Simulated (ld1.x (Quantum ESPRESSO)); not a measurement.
Ge: PAW pseudisation with PBEsol, fully relativistic reference atom.

The input file (ld1.x (Quantum ESPRESSO) 7.5):

```
&input
   title='Ge', zed=32., rel=2, dft='PBESOL', iswitch=3,
   config='[Ar] 3d10 4s2 4p2', rel_dist='average',
   nld=5, rlderiv=1.80, eminld=-10.0, emaxld=5.0, deld=0.04
 /
 &inputp
   pseudotype=3, lpaw=.true., tm=.true., lloc=-1, rcloc=1.55,
   nlcc=.false.,
   which_augfun='BESSEL', rmatch_augfun=0.65,
   file_pseudopw='Ge.UPF', file_wfcaegen='ae.wfc', file_wfcncgen='nc.wfc', file_beta='beta', file_chi='chi', file_wfcusgen='us.wfc'
 /
6
4S  1  0   2.00   0.00  1.20  1.65  0.0
4S  1  0   0.00   1.60  1.20  1.65  0.0
3P  2  1   6.00   0.00  0.90  1.10  0.0
4P  3  1   2.00   0.00  0.90  1.10  0.0
3D  3  2  10.00   0.00  0.75  0.85  0.0
3D  3  2   0.00  -0.95  0.75  0.85  0.0
 &test
   configts(1)='3p6 3d10 4s2 4p2'
 /
```

Command:

```bash
ld1.x < Ge.in > Ge.out
```

Resulting log (shortened: banner, matrices, multipoles, cross overlaps and the repeated all-electron block are left out):

```
Program LD1 v.7.5
     --------------------------- All-electron run ----------------------------

     Ge
     dirac relativistic calculation

     atomic number is 32.00
     dft =PBESOL   lsd =0 sic =0 latt =0  beta=0.20 tr2=1.0E-14
     Exchange-correlation= PBESOL
                           (   1   4  10   8   0   0   0)
     mesh =1207 r(mesh) = 100.41023 a.u. xmin = -7.00 dx = 0.01250
     1 Ry =  13.60569312 eV, c = 137.03599908

     n l j   nl                  e(Ry)          e(Ha)          e(eV)
     Spin orbit split results
     1 0 0.5 1S 1( 2.00)      -804.7175      -402.3588    -10948.7398
     2 0 0.5 2S 1( 2.00)      -100.6988       -50.3494     -1370.0773
     2 1 0.5 2P 1( 2.00)       -89.5942       -44.7971     -1218.9918
     2 1 1.5 2P 1( 4.00)       -87.2546       -43.6273     -1187.1600
     3 0 0.5 3S 1( 2.00)       -12.3522        -6.1761      -168.0600
     3 1 0.5 3P 1( 2.00)        -8.6930        -4.3465      -118.2749
     3 1 1.5 3P 1( 4.00)        -8.3786        -4.1893      -113.9965
     3 2 1.5 3D 1( 4.00)        -2.1796        -1.0898       -29.6550
     3 2 2.5 3D 1( 6.00)        -2.1366        -1.0683       -29.0697
     4 0 0.5 4S 1( 2.00)        -0.8629        -0.4315       -11.7409
     4 1 0.5 4P 1( 0.67)        -0.2958        -0.1479        -4.0245
     4 1 1.5 4P 1( 1.33)        -0.2819        -0.1409        -3.8352
     Averaged results
     1 0     1S 1( 2.00)      -804.7175      -402.3588    -10948.7398
     2 0     2S 1( 2.00)      -100.6988       -50.3494     -1370.0773
     2 1     2P 1( 6.00)       -88.0345       -44.0173     -1197.7706
     3 0     3S 1( 2.00)       -12.3522        -6.1761      -168.0600
     3 1     3P 1( 6.00)        -8.4834        -4.2417      -115.4226
     3 2     3D 1(10.00)        -2.1538        -1.0769       -29.3038
     4 0     4S 1( 2.00)        -0.8629        -0.4315       -11.7409
     4 1     4P 1( 2.00)        -0.2865        -0.1433        -3.8983

     final scf error:  7.3E-15 reached in  35 iterations

     Etot =   -4194.788811 Ry,   -2097.394406 Ha,  -57073.009281 eV

     Ekin =    4283.249231 Ry,    2141.624615 Ha,   58276.574606 eV
     Encl =  -10126.939926 Ry,   -5063.469963 Ha, -137784.036912 eV
     Eh   =    1804.922196 Ry,     902.461098 Ha,   24557.217511 eV
     Exc  =    -156.020312 Ry,     -78.010156 Ha,   -2122.764486 eV

     normalization and overlap integrals

     s(1S/1S) =  1.000000  <r> =   0.0470  <r2> =    0.0030  r(max) =   0.0309
     s(2S/2S) =  1.000000  <r> =   0.2099  <r2> =    0.0520  r(max) =   0.1754
     s(2P/2P) =  1.000000  <r> =   0.1813  <r2> =    0.0404  r(max) =   0.1401
     s(2P/2P) =  1.000000  <r> =   0.1849  <r2> =    0.0419  r(max) =   0.1418
     s(3S/3S) =  1.000000  <r> =   0.6246  <r2> =    0.4503  r(max) =   0.5402
     s(3P/3P) =  1.000000  <r> =   0.6401  <r2> =    0.4828  r(max) =   0.5402
     s(3P/3P) =  1.000000  <r> =   0.6509  <r2> =    0.4991  r(max) =   0.5470
     s(3D/3D) =  1.000000  <r> =   0.7336  <r2> =    0.6914  r(max) =   0.5012
     s(3D/3D) =  1.000000  <r> =   0.7390  <r2> =    0.7020  r(max) =   0.5012
     s(4S/4S) =  1.000000  <r> =   2.1154  <r2> =    5.1794  r(max) =   1.7494
     s(4P/4P) =  1.000000  <r> =   2.8447  <r2> =    9.6680  r(max) =   2.1908
     s(4P/4P) =  1.000000  <r> =   2.9030  <r2> =   10.0721  r(max) =   2.2184

     ------------------------ End of All-electron run ------------------------

     --------------------- Generating PAW atomic setup --------------------

      Generating local potential from pseudized AE potential:
      Matching radius rcloc =   1.5500

      Local pseudo, rcloc= 1.544 Estimated cut-off energy=    10.26 Ry

      Computing core charge for PAW:

       r > 0.28 : true rho core
       r < 0.28 : rho core = a sin(br)/r    a= 104.68  b=   9.12

      Integrated core pseudo-charge :   6.42

     Fully relativistic calculation: |psi|^2

     Wfc 4S LC norm =  0.99993501 SC norm =  0.00005969 missing  0.00000530
     Speed at rcutus      0.908 a.u.,  v/c =  0.006627,  (v/c)^2 =  0.00004392

     Wfc 3P LC norm =  0.99945556 SC norm =  0.00054442 missing  0.00000002
     Speed at rcutus      0.907 a.u.,  v/c =  0.006620,  (v/c)^2 = -0.00004383

     Wfc 3P LC norm =  0.99946965 SC norm =  0.00053029 missing  0.00000006
     Speed at rcutus      0.882 a.u.,  v/c =  0.006438,  (v/c)^2 = -0.00004145

     Wfc 4P LC norm =  0.99996385 SC norm =  0.00003559 missing  0.00000056
     Speed at rcutus      0.614 a.u.,  v/c =  0.004478,  (v/c)^2 =  0.00002005

     Wfc 4P LC norm =  0.99996523 SC norm =  0.00002691 missing  0.00000787
     Speed at rcutus      0.570 a.u.,  v/c =  0.004160,  (v/c)^2 =  0.00001731

     Wfc 3D LC norm =  0.99960012 SC norm =  0.00039983 missing  0.00000005
     Speed at rcutus      2.597 a.u.,  v/c =  0.018949,  (v/c)^2 =  0.00035905

     Wfc 3D LC norm =  0.99960429 SC norm =  0.00039482 missing  0.00000090
     Speed at rcutus      2.610 a.u.,  v/c =  0.019044,  (v/c)^2 =  0.00036268
      Wfc-us  4S rcutus= 1.664  Estimated cut-off energy=    15.79 Ry
      Wfc-us  4S rcutus= 1.664  Estimated cut-off energy=    19.95 Ry
      Wfc-us  3P rcutus= 1.088  Estimated cut-off energy=    71.68 Ry
      Wfc-us  3P rcutus= 1.088  Estimated cut-off energy=    71.48 Ry
      Wfc-us  4P rcutus= 1.088  Estimated cut-off energy=   135.04 Ry
      Wfc-us  4P rcutus= 1.088  Estimated cut-off energy=   134.30 Ry
      Wfc-us  3D rcutus= 0.847  Estimated cut-off energy=   160.25 Ry
      Wfc-us  3D rcutus= 0.847  Estimated cut-off energy=   160.16 Ry
      Wfc-us  3D rcutus= 0.847  Estimated cut-off energy=   166.63 Ry
      Wfc-us  3D rcutus= 0.847  Estimated cut-off energy=   166.20 Ry

     Required augmentation: BESSEL   radius:    0.650000
     Suggested rho cutoff for augmentation: 233.80 Ry

     Estimated PAW energy = -571.249275 Ryd

     ------------------- End of pseudopotential generation -------------------

     Computing logarithmic derivative in   1.80495
     Computing logarithmic derivative in   1.80495
     Computing the partial wave expansion
     R is outside the sphere for l=    0 j= 0.50
     R is outside the sphere for l=    0 j= 0.50
     R is outside the sphere for l=    1 j= 0.50
     R is outside the sphere for l=    1 j= 0.50
     R is outside the sphere for l=    1 j= 1.50
     R is outside the sphere for l=    1 j= 1.50
     R is outside the sphere for l=    2 j= 1.50
     R is outside the sphere for l=    2 j= 1.50
     R is outside the sphere for l=    2 j= 2.50
     R is outside the sphere for l=    2 j= 2.50

     ---------------------- Testing the pseudopotential ----------------------

     Ge
     dirac relativistic calculation

     atomic number is 32.00   valence charge is 20.00
     dft = SLA  PW   PSX  PSC   lsd =0 sic =0 latt =0  beta=0.20 tr2=1.0E-14
     mesh =1207 r(mesh) = 100.41023 xmin = -7.00 dx = 0.01250

     n l  j  nl             e AE (Ry)       e PS (Ry)    De AE-PS (Ry)
     2 1 0.5 3P   1( 2.00)       -8.69305       -8.69304       -0.00001
     2 1 1.5 3P   1( 4.00)       -8.37859       -8.37858       -0.00001
     3 2 1.5 3D   1( 4.00)       -2.17960       -2.17960       -0.00000
     3 2 2.5 3D   1( 6.00)       -2.13659       -2.13658       -0.00000
     1 0 0.5 4S   1( 2.00)       -0.86294       -0.86294        0.00000
     3 1 0.5 4P   1( 0.67)       -0.29579       -0.29578       -0.00001
     3 1 1.5 4P   1( 1.33)       -0.28188       -0.28188       -0.00000

     eps = 4.7E-15  iter =  8

     Etot =   -4194.788811 Ry,   -2097.394406 Ha,  -57073.009281 eV
     Etotps =  -571.249194 Ry,    -285.624597 Ha,   -7772.241225 eV

     Ekin =     558.387769 Ry,     279.193884 Ha,    7597.252627 eV
     Encl =   -1376.453016 Ry,    -688.226508 Ha,  -18727.597329 eV
     Ehrt =     402.836350 Ry,     201.418175 Ha,    5480.867761 eV
     Ecxc =    -156.020297 Ry,     -78.010149 Ha,   -2122.764285 eV

     ---------------------- End of pseudopotential test ----------------------
```

Generation and configuration tests took about 4.9 s on one core of a shared server CPU.

Transferability test of the new file with ld1.x, input:

```
&input
   title='Ge', zed=32., rel=2, dft='PBESOL', iswitch=2,
   config='[Ar] 3d10 4s2 4p2', rel_dist='average'
 /
 &test
   file_pseudo='Ge.UPF', nconf=8,
   configts(1)='3p6 3d10 4s2 4p2',
   configts(2)='3p6 3d10 4s2 4p1',
   configts(3)='3p6 3d10 4s2 4p0',
   configts(4)='3p6 3d10 4s1 4p0',
   configts(5)='3p6 3d10 4s2 4p1.5',
   configts(6)='3p6 3d10 4s0 4p4',
   configts(7)='3p6 3d10 4s1 4p2',
   configts(8)='3p6 3d9 4s2 4p2'
 /
```

```bash
ld1.x < Ge.test.in > Ge.test.out
```

Pseudopotential blocks of its output, shortened (energy terms left out; the distinct warnings before each block abridged to one line each):

```
     ---------------------- Testing the pseudopotential ----------------------

     n l  j  nl             e AE (Ry)       e PS (Ry)    De AE-PS (Ry)
     2 1 0.5 3P   1( 2.00)       -8.69305       -8.69304       -0.00001
     2 1 1.5 3P   1( 4.00)       -8.37859       -8.37858       -0.00001
     3 2 1.5 3D   1( 4.00)       -2.17960       -2.17960       -0.00000
     3 2 2.5 3D   1( 6.00)       -2.13659       -2.13658       -0.00000
     1 0 0.5 4S   1( 2.00)       -0.86294       -0.86294        0.00000
     3 1 0.5 4P   1( 0.67)       -0.29579       -0.29578       -0.00001
     3 1 1.5 4P   1( 1.33)       -0.28188       -0.28188       -0.00000

     eps = 4.8E-15  iter =  8

     Etot =   -4194.788811 Ry,   -2097.394406 Ha,  -57073.009281 eV
     Etotps =  -571.249194 Ry,    -285.624597 Ha,   -7772.241225 eV

     ---------------------- End of pseudopotential test ----------------------

          ---------------------- Testing the pseudopotential ----------------------

     n l  j  nl             e AE (Ry)       e PS (Ry)    De AE-PS (Ry)
     2 1 0.5 3P   1( 2.00)       -9.35787       -9.35790        0.00003
     2 1 1.5 3P   1( 4.00)       -9.04341       -9.04344        0.00003
     3 2 1.5 3D   1( 4.00)       -2.84298       -2.84299        0.00001
     3 2 2.5 3D   1( 6.00)       -2.79991       -2.79992        0.00001
     1 0 0.5 4S   1( 2.00)       -1.46187       -1.46187       -0.00001
     3 1 0.5 4P   1( 0.33)       -0.83953       -0.83951       -0.00003
     3 1 1.5 4P   1( 0.67)       -0.82136       -0.82135       -0.00001

     eps = 8.6E-15  iter = 10

     Etot =   -4194.240868 Ry,   -2097.120434 Ha,  -57065.554127 eV
     Etotps =  -570.701266 Ry,    -285.350633 Ha,   -7764.786285 eV
     dEtot_ae =       0.547944 Ry
     dEtot_ps =       0.547928 Ry,   Delta E=       0.000016 Ry

     ---------------------- End of pseudopotential test ----------------------

          Warning: convergence not achieved
     Warning: n=2, l=1 expected 0 nodes, found 1
     ---------------------- Testing the pseudopotential ----------------------

     n l  j  nl             e AE (Ry)       e PS (Ry)    De AE-PS (Ry)
     2 1 0.5 3P   1( 2.00)      -10.16201      -10.13502       -0.02699  !
     2 1 1.5 3P   1( 4.00)       -9.84752       -9.82063       -0.02690  !
     3 2 1.5 3D   1( 4.00)       -3.64347       -3.61750       -0.02597  !
     3 2 2.5 3D   1( 6.00)       -3.60025       -3.57433       -0.02592  !
     1 0 0.5 4S   1( 2.00)       -2.15195       -2.13656       -0.01538  !
     3 1 0.5 4P   1( 0.00)       -1.47067       -1.45715       -0.01352  !
     3 1 1.5 4P   1( 0.00)       -1.44778       -1.43443       -0.01335  !

     eps = 2.5E-03  iter =201

     Etot =   -4193.105181 Ry,   -2096.552591 Ha,  -57050.102325 eV
     Etotps =  -568.875526 Ry,    -284.437763 Ha,   -7739.945825 eV
     dEtot_ae =       1.683630 Ry
     dEtot_ps =       2.373668 Ry,   Delta E=      -0.690038 Ry

     ---------------------- End of pseudopotential test ----------------------

          BEWARE! Errors in PS-KS equations
     Warning: n=1, l=0 expected 0 nodes, found 3
     Warning: n=3, l=1 expected 1 nodes, found 4
     Warning: n=3, l=2 expected 0 nodes, found 1
     ---------------------- Testing the pseudopotential ----------------------

     n l  j  nl             e AE (Ry)       e PS (Ry)    De AE-PS (Ry)
     2 1 0.5 3P   1( 2.00)      -11.19354      -10.95571       -0.23783  !
     2 1 1.5 3P   1( 4.00)      -10.87891      -10.64193       -0.23698  !
     3 2 1.5 3D   1( 4.00)       -4.66444       -4.45707       -0.20737  !
     3 2 2.5 3D   1( 6.00)       -4.62086       -4.41387       -0.20699  !
     1 0 0.5 4S   1( 1.00)       -2.96806       -2.84394       -0.12411  !
     3 1 0.5 4P   1( 0.00)       -2.22087       -2.22087        0.00000
     3 1 1.5 4P   1( 0.00)       -2.19231       -2.19231        0.00000

     eps = 6.0E-15  iter = 50

     Etot =   -4190.548320 Ry,   -2095.274160 Ha,  -57015.314461 eV
     Etotps =  -215.165914 Ry,    -107.582957 Ha,   -2927.481397 eV
     dEtot_ae =       4.240491 Ry
     dEtot_ps =     356.083280 Ry,   Delta E=    -351.842788 Ry

     ---------------------- End of pseudopotential test ----------------------

          ---------------------- Testing the pseudopotential ----------------------

     n l  j  nl             e AE (Ry)       e PS (Ry)    De AE-PS (Ry)
     2 1 0.5 3P   1( 2.00)       -9.00517       -9.00516       -0.00001
     2 1 1.5 3P   1( 4.00)       -8.69071       -8.69071       -0.00000
     3 2 1.5 3D   1( 4.00)       -2.49124       -2.49123       -0.00001
     3 2 2.5 3D   1( 6.00)       -2.44820       -2.44820       -0.00001
     1 0 0.5 4S   1( 2.00)       -1.14811       -1.14811        0.00000
     3 1 0.5 4P   1( 0.50)       -0.55412       -0.55410       -0.00002
     3 1 1.5 4P   1( 1.00)       -0.53812       -0.53812       -0.00000

     eps = 5.7E-15  iter = 13

     Etot =   -4194.582594 Ry,   -2097.291297 Ha,  -57070.203557 eV
     Etotps =  -571.042978 Ry,    -285.521489 Ha,   -7769.435521 eV
     dEtot_ae =       0.206217 Ry
     dEtot_ps =       0.206215 Ry,   Delta E=       0.000002 Ry

     ---------------------- End of pseudopotential test ----------------------

          ---------------------- Testing the pseudopotential ----------------------

     n l  j  nl             e AE (Ry)       e PS (Ry)    De AE-PS (Ry)
     2 1 0.5 3P   1( 2.00)       -8.94716       -8.94777        0.00061
     2 1 1.5 3P   1( 4.00)       -8.63267       -8.63325        0.00058
     3 2 1.5 3D   1( 4.00)       -2.42640       -2.42686        0.00046
     3 2 2.5 3D   1( 6.00)       -2.38317       -2.38362        0.00045
     1 0 0.5 4S   1( 0.00)       -0.99615       -0.99604       -0.00010
     3 1 0.5 4P   1( 1.33)       -0.39383       -0.39382       -0.00001
     3 1 1.5 4P   1( 2.67)       -0.37744       -0.37745        0.00001

     eps = 7.1E-15  iter = 15

     Etot =   -4193.597761 Ry,   -2096.798881 Ha,  -57056.804222 eV
     Etotps =  -570.058265 Ry,    -285.029133 Ha,   -7756.037817 eV
     dEtot_ae =       1.191050 Ry
     dEtot_ps =       1.190929 Ry,   Delta E=       0.000121 Ry

     ---------------------- End of pseudopotential test ----------------------

          Warning: convergence not achieved
     ---------------------- Testing the pseudopotential ----------------------

     n l  j  nl             e AE (Ry)       e PS (Ry)    De AE-PS (Ry)
     2 1 0.5 3P   1( 2.00)       -9.48879       -9.47456       -0.01423  !
     2 1 1.5 3P   1( 4.00)       -9.17432       -9.16013       -0.01419  !
     3 2 1.5 3D   1( 4.00)       -2.97009       -2.95639       -0.01370  !
     3 2 2.5 3D   1( 6.00)       -2.92690       -2.91322       -0.01367  !
     1 0 0.5 4S   1( 1.00)       -1.53346       -1.52544       -0.00802  !
     3 1 0.5 4P   1( 0.67)       -0.89813       -0.89127       -0.00687  !
     3 1 1.5 4P   1( 1.33)       -0.87899       -0.87223       -0.00676  !

     eps = 8.8E-04  iter =201

     Etot =   -4193.599521 Ry,   -2096.799760 Ha,  -57056.828158 eV
     Etotps =  -569.643297 Ry,    -284.821648 Ha,   -7750.391888 eV
     dEtot_ae =       1.189291 Ry
     dEtot_ps =       1.605897 Ry,   Delta E=      -0.416606 Ry

     ---------------------- End of pseudopotential test ----------------------
```

The test run then stopped with an error in new_paw_hamiltonian: “negative rho”.
